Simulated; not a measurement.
Kinetic energies: the exact non-interacting value of the Kohn-Sham orbitals and orbital-free approximations, in hartree. Species: Au [Xe] 4f14 5d10 6s1; K4+ [Ne] 3s2 3p3; Be [He] 2s2; Fr+ [Rn]; Sn3+ [Kr] 4d10 5s1. All-electron calculation, non-relativistic Kohn-Sham, exchange-only PBE, spin-polarised, spherical densities, point nucleus. Program: a radial shooting solver on a logarithmic mesh with Libxc functionals. Every spin shell is full or empty, so the densities are truly spherical. Functionals are evaluated on that one density, not self-consistently.

functional,Au,K4+,Be,Fr+,Sn3+
exact,17864.3,593.899,14.5450,22474.2,6020.43
Thomas-Fermi,17034,552.06,13.053,21468,5702.0
von Weizsacker,6351.8,346.23,13.603,7733.5,2503.1
TF + vW,23386,898.29,26.657,29201,8205.1
TF + vW/9,17740,590.53,14.565,22327,5980.1
TF + vW/5,18305,621.31,15.774,23015,6202.6
LC94,17866,594.74,14.560,22483,6024.9
APBEK,17871,595.44,14.561,22488,6028.1
revAPBEK,17895,597.41,14.681,22517,6038.9
Perdew 92,17741,590.61,14.568,22329,5980.7
Thakkar,17724,593.17,14.595,22297,5986.4
Pearson,17712,585.28,13.935,22295,5965.4
LKT,20718,766.61,22.438,25941,7176.8
PG1,20089,733.28,21.357,25175,6929.2
DePristo-Kress,17827,594.24,14.343,22433,6015.2
Ernzerhof,17778,594.00,14.868,22372,5997.0

Timing: 5 timed runs behind this needed 0.12 to 0.45 s of wall time each (median 0.31 s), on one thread (processor not recorded).
